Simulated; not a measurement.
Species: Fm2+. Configuration: [Rn] 5f(up 6.25, down 5.75) (fractional occupations, a model configuration).

Method: scalar-relativistic Kohn-Sham, r2SCAN, spin-polarised, spherical densities, finite nucleus; meta-GGA in the generalised Kohn-Sham scheme; Fermi nuclear charge, rms radius 5.89 fm (estimated from 0.836 A^(1/3) + 0.57 fm); computed with a radial shooting solver on a logarithmic mesh with Libxc functionals.

Energy parts (hartree):
total: -34696.1957
kinetic: 42395.4967
electron-nucleus: -89255.0693
Hartree: 12713.6151
exchange-correlation: -550.2382

Orbitals (lengths in bohr, moments of r in powers of bohr; r(max) is where P^2 peaks):
\begin{tabular}{lrrr}
orbital & occ. & eigenvalue (hartree) & r(max) \\ \hline
1s up & 1 & -5245.067 & 0.006917 \\
1s down & 1 & -5245.067 & 0.006917 \\
2s up & 1 & -1015.403 & 0.04224 \\
2s down & 1 & -1015.403 & 0.04224 \\
2p up & 3 & -816.2005 & 0.03707 \\
2p down & 3 & -816.2004 & 0.03707 \\
3s up & 1 & -264.0043 & 0.1203 \\
3s down & 1 & -264.0005 & 0.1203 \\
3p up & 3 & -209.5951 & 0.1252 \\
3p down & 3 & -209.5911 & 0.1252 \\
3d up & 5 & -168.2191 & 0.1029 \\
3d down & 5 & -168.2160 & 0.1029 \\
4s up & 1 & -71.08909 & 0.2669 \\
4s down & 1 & -71.08739 & 0.2669 \\
4p up & 3 & -53.33214 & 0.2892 \\
4p down & 3 & -53.33116 & 0.2892 \\
4d up & 5 & -37.48530 & 0.2917 \\
4d down & 5 & -37.48400 & 0.2917 \\
4f up & 7 & -21.48493 & 0.2501 \\
4f down & 7 & -21.48189 & 0.2501 \\
5s up & 1 & -16.74793 & 0.5444 \\
5s down & 1 & -16.73801 & 0.5443 \\
5p up & 3 & -11.09281 & 0.6090 \\
5p down & 3 & -11.07912 & 0.6088 \\
5d up & 5 & -5.66040 & 0.6780 \\
5d down & 5 & -5.64435 & 0.6778 \\
5f up & 6.25 & -0.72793 & 0.8232 \\
5f down & 5.75 & -0.71353 & 0.8234 \\
6s up & 1 & -2.79358 & 1.144 \\
6s down & 1 & -2.78178 & 1.145 \\
6p up & 3 & -1.48812 & 1.395 \\
6p down & 3 & -1.48089 & 1.397 \\
\end{tabular}

The highest occupied level is 5f down at -19.416 eV. The density falls to 0.001 e/bohr^3 at r = 3.47 bohr. The electron density at the nucleus is 1.368e+07 e/bohr^3 (large components only).

Cost: the run behind this needed 0.42 s (wall time) on one thread (processor not recorded).
